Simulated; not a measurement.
Exchange energies: the exact (Fock) value of the Kohn-Sham orbitals and density-functional approximations, in hartree. Species: Kr [Kr]; Cd+ [Kr] 4d10 5s1; Cd2+ [Kr] 4d10; As3+ [Ar] 3d10 4s2; Fr+ [Rn]. Calculated with a radial shooting solver on a logarithmic mesh with Libxc functionals: non-relativistic Kohn-Sham, LDA (Slater exchange, Perdew-Wang correlation), spin-polarised, spherical densities, point nucleus. Every spin shell is full or empty, so the densities are truly spherical. Functionals are evaluated on that one density, not self-consistently.

functional        Kr       Cd+      Cd2+      As3+       Fr+
exact       -93.6838  -148.560  -148.397  -80.4115  -394.159
LDA          -88.536   -141.28   -141.07   -75.896   -379.58
PBE          -93.319   -147.96   -147.75   -80.207   -392.67
revPBE       -93.489   -148.18   -147.97   -80.373   -392.98
PW91         -93.727   -148.59   -148.38   -80.555   -394.18
AM05         -88.945   -141.79   -141.59   -76.297   -380.28
EV93         -93.671   -148.20   -148.00   -80.633   -391.86
APBE         -94.104   -149.07   -148.86   -80.908   -394.90
revTPSS      -92.948   -147.24   -147.05   -79.894   -390.48
SCAN         -93.940   -148.85   -148.66   -80.682   -394.21

Cost: 5 timed runs behind this took 0.15 to 0.28 s of wall time each (median 0.18 s), on one thread (processor not recorded).
